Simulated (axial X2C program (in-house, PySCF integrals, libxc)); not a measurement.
**Basis sets for TsF**

Computed with an in-house all-electron X2C program for linear molecules (integrals from PySCF), spin-free (one-electron X2C) or two-component (2c: spin–orbit coupling with atomic mean-field Coulomb and Gaunt terms, which also bring small scalar terms), in Dyall basis sets with cores contracted in-house; open shells are unrestricted.

```
Hamiltonian  level    Dyall basis           state  Re (Å)  ωe (cm⁻¹)  De (eV)
  spin-free     HF  Ts v2z, F v2z  M_S = 0, Λ = 0   2.113      569.9     0.46
  spin-free   PBE0  Ts v2z, F v2z  M_S = 0, Λ = 0   2.138      534.2     2.54
         2c     HF  Ts v2z, F v2z           Ω = 0   2.262      453.9     1.05
         2c   PBE0  Ts v2z, F v2z           Ω = 0   2.261      447.0     2.91
```

In the other basis sets:

| Hamiltonian | level | Dyall basis | state | Re (Å) | ωe (cm⁻¹) | De (eV) |
| --- | --- | --- | --- | --- | --- | --- |
| spin-free | HF | Ts cv3z, F av3z | M_S = 0, Λ = 0 | 2.080 | 596.9 | 0.82 |
| spin-free | PBE0 | Ts cv3z, F av3z | M_S = 0, Λ = 0 | 2.101 | 560.4 | 2.90 |
| 2c | HF | Ts cv3z, F av3z | Ω = 0 | 2.222 | 472.8 | 1.30 |
| 2c | PBE0 | Ts cv3z, F av3z | Ω = 0 | 2.221 | 465.3 | 3.20 |

How far does the basis move Re and ωe?

HF spin-free, Ts v2z, F v2z to Ts cv3z, F av3z: ΔRe -0.033 Å, Δωe 27.0 cm⁻¹; PBE0 spin-free, Ts v2z, F v2z to Ts cv3z, F av3z: ΔRe -0.037 Å, Δωe 26.2 cm⁻¹; HF 2c, Ts v2z, F v2z to Ts cv3z, F av3z: ΔRe -0.040 Å, Δωe 18.9 cm⁻¹; PBE0 2c, Ts v2z, F v2z to Ts cv3z, F av3z: ΔRe -0.040 Å, Δωe 18.3 cm⁻¹.

Each entry is the lowest single determinant of a limited PBE0 search at one distance. De goes to single-determinant-based atoms at the same level (for ions the charge split of lowest energy) and is withheld (n/a) where an atom does not fit its ground term or J level. Main or longest-lived isotopes. Some light 2c atoms are not at their ground J level, so De misses part of their lowering (0.04 eV or less). The functionals have no current term, which raises determinants with orbital currents.

Timing: 8 timed runs behind this (inputs of 2 atoms) took 1.5 to 7.7 s of wall time each (median 3.6 s), on one thread of Intel Xeon at 2.3 GHz. The hosts were shared, so the times are rough.
